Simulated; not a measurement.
Results of a calculation; reference values are marked as such.
The erbium ion Er7+, configuration [Kr] 4d10 4f10 5p3 6s2 (not the ground configuration).

Level of theory: Dirac Kohn-Sham, LDA (Slater exchange, Perdew-Zunger correlation), spin-unpolarised, spherical densities, point nucleus; open shells fill j = l - 1/2 first (a radial shooting solver on a logarithmic mesh with Libxc functionals).

Energy parts (eV):
part                      energy
total                 -355695.63
kinetic                392626.94
electron-nucleus      -872874.19
Hartree                131793.67
exchange-correlation    -7242.06

Orbitals (lengths in bohr, moments of r in powers of bohr):
\begin{tabular}{lrrr}
orbital & occ. & eigenvalue (eV) & <r^2> \\ \hline
1s1/2 & 2 & -57386.71 & 0.0005685 \\
2s1/2 & 2 & -9742.738 & 0.008784 \\
2p1/2 & 2 & -9288.818 & 0.006333 \\
2p3/2 & 4 & -8372.834 & 0.007552 \\
3s1/2 & 2 & -2281.044 & 0.05804 \\
3p1/2 & 2 & -2081.492 & 0.05368 \\
3p3/2 & 4 & -1889.152 & 0.06054 \\
3d3/2 & 4 & -1546.779 & 0.04766 \\
3d5/2 & 6 & -1504.701 & 0.04955 \\
4s1/2 & 2 & -550.3945 & 0.2906 \\
4p1/2 & 2 & -470.5597 & 0.3028 \\
4p3/2 & 4 & -426.7865 & 0.3400 \\
4d3/2 & 4 & -294.9081 & 0.3788 \\
4d5/2 & 6 & -286.8702 & 0.3928 \\
5p1/2 & 2 & -136.4906 & 1.667 \\
5p3/2 & 1 & -128.2915 & 1.845 \\
4f5/2 & 6 & -125.7338 & 0.5701 \\
4f7/2 & 4 & -124.4221 & 0.5817 \\
6s1/2 & 2 & -72.3713 & 5.484 \\
\end{tabular}

The highest occupied level is 6s1/2 at -72.371 eV. Summed over all electrons, <r^2> = 29.33 bohr^2, which gives a Langevin (diamagnetic) susceptibility term of -23.2 x 10^-6 cm^3/mol.

Timing: the calculation behind this took 0.17 s of wall time on one thread (processor not recorded).
